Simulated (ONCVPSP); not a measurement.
## PBE ONCV dataset for nickel, scalar-relativistic all-electron reference.

| Property | Result |
| --- | --- |
| Element | Ni |
| Generator | ONCVPSP 4.0.1 |
| Type | optimised norm-conserving Vanderbilt (ONCV) |
| Functional | PBE |
| Relativity | scalar-relativistic |
| Frozen core | [Ne] 3s2 |
| Valence charge | 16 |
| Reference configuration | 3p6 3d8 4s2 |
| Partial waves | 4s: rc 2.30 bohr, ncon 5, nbas 8, qcut 2.8 1/bohr, 1 projector; 3p: rc 1.10 bohr, ncon 5, nbas 8, qcut 14 1/bohr, 2 projectors, debl 0.5 Ha; 3d: rc 0.90 bohr, ncon 4, nbas 9, qcut 16 1/bohr, local; f scattering state at 0.38 Ha: rc 2.40 bohr, ncon 3, nbas 8, qcut 4.5 1/bohr, 2 projectors, debl 1.6 Ha |
| Local potential | the d channel |
| Core correction | Teter function, fcfact 4.1, rcfact 1.45 |

In the p channel the program set the typed energies aside and used -2.623, 0.250 Ha.

All-electron outer shells of the reference configuration (PBE, scalar-relativistic, ld1.x):

```csv
shell,level (eV),outermost node (bohr),outermost maximum (bohr)
3s,-111.06,0.30,0.64
3p,-71.39,0.27,0.65
3d,-8.87,–,0.63
4s,-5.64,0.92,2.24
```

Calculated quality:

| Property | Result |
| --- | --- |
| Cutoffs needed | 104 Ha and 117 Ha (the cutoffs (Ha) at which the residual kinetic energy of the hardest occupied pseudo-wave falls to 1 and 0.1 mHa per electron) |
| Ghost test | ghosts flagged at negative energy: s at -509.0 eV, f at -9.9 eV; GHOST(+) flagged for s at 19.3 eV, p at 373.4 eV; a true bound ghost makes a file unfit for plane-wave use |
| Configuration tests | 1 of 4 tests not solved or not reliable |
| rms error of d²Exc/dni dnj | 3.82 mHa without and 2.42 mHa with the model core |

Generation and tests took about 3.7 s on one core of a shared server CPU.
